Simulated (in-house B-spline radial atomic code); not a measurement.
## RPA and G0W0 on LC-wPBE: Lv+

Configuration [Rn] 5f14 6d10 7s2 7p3, highest spin, mean-field start LC-wPBE. Computed with an all-electron radial atomic-structure program (B-spline basis): all electrons, scalar-relativistic (spin-free one-electron X2C), finite nucleus, each spin shell either full or empty, empty states to l = 9 with an (l + 1/2)⁻⁴ tail; G0W0 by contour deformation at full frequency.

The configuration is carried over from the isoelectronic series.

Without the two-electron picture change, the correlation of inner shells comes somewhat too large for so heavy an element.

Spin-orbit coupling, left out, splits p levels strongly here.

Command:
```bash
python run_gw.py task.json out
```
Settings (radii: box in bohr, nucleus in fm):
```
Z                        116
electrons                115
configuration            [Rn] 5f14 6d10 7s2 7p3
hamiltonian              x2c
method                   lc_wpbe
lmax                     9
rms_radius               6.12259
spin_polarised           True
box_radius               23.78
intervals                69
```

Cost of the run: 28 s on 1 thread of Arm Neoverse N1 (shared host).

Energies (hartree):

```tsv
term	value
mean-field total	-51797.00953
Hartree-Fock functional on these orbitals	-51776.86627
direct second order	-12.571
second-order exchange	3.0038
SOSEX correction	2.867
```

**Question.** What is the RPA correlation energy, and what remains with SOSEX?

**Answer.** RPA gives -11.181 hartree (-2.65 eV per electron); RPA + SOSEX gives -8.3136, and the second-order doubles -9.5669 hartree (no singles). RPA lacks exchange-type terms and so overcorrelates at short range.

Quasi-particle levels (eV):

```csv
level,occupied,mean field,Σx - vxc,Σc,QP weight,G0W0
7p up,yes,-16.623,-0.05,?,?,?
7s down,yes,-31.82,0.16,-1.50,0.940,-33.16
6d down,yes,-38.30,-2.53,0.26,0.920,-40.58
7p down,no,-7.538,1.64,-1.79,0.959,-7.685
```

G0W0 = mean field + (Σx - vxc) + Σc, with Σc (partial-wave tail included) taken at the quasi-particle energy. Only the outer levels were computed. Levels of low weight are left out.

**Question.** Where does G0W0 put 7p up?

**Answer.** At -17.299 eV, with Σc = -0.63 eV and a quasi-particle weight of 0.958.
